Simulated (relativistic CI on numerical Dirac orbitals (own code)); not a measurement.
# Inner-shell lines of Au LVIII

These numbers are calculated, not measured: Dirac-Coulomb-Breit CI, KLI orbitals optimised for each configuration, a model potential for QED, valence Slater integrals scaled by 0.9 (own radial code, finite nucleus).

Configurations in the expansion (outside the closed core 1s2 2s2 3s2 3p6): 2p⁶3d⁴, 2p⁵3d⁵, 2p⁵3d⁴4s. Levels of other configurations are missing.

The table holds the strongest lines. The upper levels have an inner-shell vacancy. Auger decay, open to those above the ionisation limit, is not computed, and radiative decays to configurations outside the model are missing too. Absolute energies can be off by a few tenths of a per cent, and at this charge the scaling can make term splittings too narrow, so close lines can change order. LS names give the leading component, which can be well under half, for lower levels too. Brackets number the levels in order of energy.

```
 E (eV)              Upper            Lower   A (s⁻¹)  gA (s⁻¹)
10033.8  2p⁵3d⁵ ³H°6 [147]  2p⁶3d⁴ ³H6 [22]  1.60e+15  2.08e+16
10038.3  2p⁵3d⁵ ³G°5 [150]  2p⁶3d⁴ ³G5 [23]  1.52e+15  1.67e+16
10038.4  2p⁵3d⁵ ¹G°4 [163]  2p⁶3d⁴ ¹G4 [28]  1.76e+15  1.58e+16
10040.7  2p⁵3d⁵ ³G°4 [146]  2p⁶3d⁴ ⁵D4 [20]  1.29e+15  1.16e+16
10043.5  2p⁵3d⁵ ³H°5 [109]  2p⁶3d⁴ ³H5 [10]  2.27e+15  2.49e+16
10043.7  2p⁵3d⁵ ³F°4 [131]  2p⁶3d⁴ ³F4 [17]  2.31e+15  2.08e+16
10043.7  2p⁵3d⁵ ¹I°6 [112]  2p⁶3d⁴ ¹I6 [11]  2.08e+15  2.70e+16
10044.2   2p⁵3d⁵ ³D°2 [66]   2p⁶3d⁴ ⁵D2 [4]  2.29e+15  1.15e+16
10045.3  2p⁵3d⁵ ³F°3 [165]  2p⁶3d⁴ ³F3 [29]  2.14e+15  1.50e+16
10046.4   2p⁵3d⁵ ³F°3 [69]   2p⁶3d⁴ ³F3 [5]  2.09e+15  1.47e+16
10047.1   2p⁵3d⁵ ³F°3 [64]   2p⁶3d⁴ ³F4 [3]  1.70e+15  1.19e+16
10049.0  2p⁵3d⁵ ¹F°3 [167]  2p⁶3d⁴ ¹G4 [28]  2.42e+15  1.69e+16
10049.2   2p⁵3d⁵ ¹G°4 [68]   2p⁶3d⁴ ³F4 [3]  2.92e+15  2.63e+16
10050.5   2p⁵3d⁵ ³D°2 [72]   2p⁶3d⁴ ³F3 [5]  2.71e+15  1.35e+16
10052.8  2p⁵3d⁵ ¹F°3 [124]  2p⁶3d⁴ ³G4 [14]  1.68e+15  1.18e+16
10052.8  2p⁵3d⁵ ³G°4 [118]  2p⁶3d⁴ ³H5 [10]  2.39e+15  2.15e+16
10053.8  2p⁵3d⁵ ³D°3 [173]  2p⁶3d⁴ ³F4 [32]  3.03e+15  2.12e+16
10054.6  2p⁵3d⁵ ³F°2 [117]   2p⁶3d⁴ ⁵D3 [9]  2.57e+15  1.28e+16
10055.2  2p⁵3d⁵ ³F°4 [158]  2p⁶3d⁴ ³G5 [23]  2.62e+15  2.36e+16
10057.2  2p⁵3d⁵ ³G°5 [123]  2p⁶3d⁴ ¹I6 [11]  1.79e+15  1.97e+16
10058.8  2p⁵3d⁵ ³G°5 [160]  2p⁶3d⁴ ³H6 [22]  3.13e+15  3.44e+16
10061.5  2p⁵3d⁵ ³D°3 [157]  2p⁶3d⁴ ⁵D4 [20]  2.22e+15  1.55e+16
11753.8  2p⁵3d⁵ ³F°4 [190]  2p⁶3d⁴ ³F4 [17]  1.35e+15  1.22e+16
11757.6  2p⁵3d⁵ ³H°6 [179]  2p⁶3d⁴ ¹I6 [11]  1.13e+15  1.47e+16
11765.8  2p⁵3d⁵ ³D°3 [176]   2p⁶3d⁴ ³F4 [3]  1.88e+15  1.32e+16
11771.5  2p⁵3d⁵ ³G°5 [211]  2p⁶3d⁴ ³H6 [22]  1.02e+15  1.12e+16
11773.4  2p⁵3d⁵ ³H°6 [213]  2p⁶3d⁴ ³H6 [22]  2.02e+15  2.62e+16
11773.7  2p⁵3d⁵ ³F°4 [224]  2p⁶3d⁴ ¹G4 [28]  1.81e+15  1.63e+16
11774.4  2p⁵3d⁵ ³F°4 [214]  2p⁶3d⁴ ³G5 [23]  1.48e+15  1.33e+16
11775.4  2p⁵3d⁵ ³G°5 [239]  2p⁶3d⁴ ³F4 [32]  1.71e+15  1.88e+16
11776.2  2p⁵3d⁵ ¹F°3 [219]  2p⁶3d⁴ ³D3 [26]  1.67e+15  1.17e+16
11777.2  2p⁵3d⁵ ³G°5 [188]  2p⁶3d⁴ ¹I6 [11]  2.06e+15  2.26e+16
11778.3  2p⁵3d⁵ ¹F°3 [243]  2p⁶3d⁴ ¹D2 [33]  1.63e+15  1.14e+16
11778.6  2p⁵3d⁵ ³G°5 [211]  2p⁶3d⁴ ⁵D4 [20]  1.07e+15  1.18e+16
11780.1  2p⁵3d⁵ ³F°4 [241]  2p⁶3d⁴ ³F4 [32]  1.71e+15  1.54e+16
```

Cost: the calculation behind this took 0.86 s on one thread (processor not recorded).
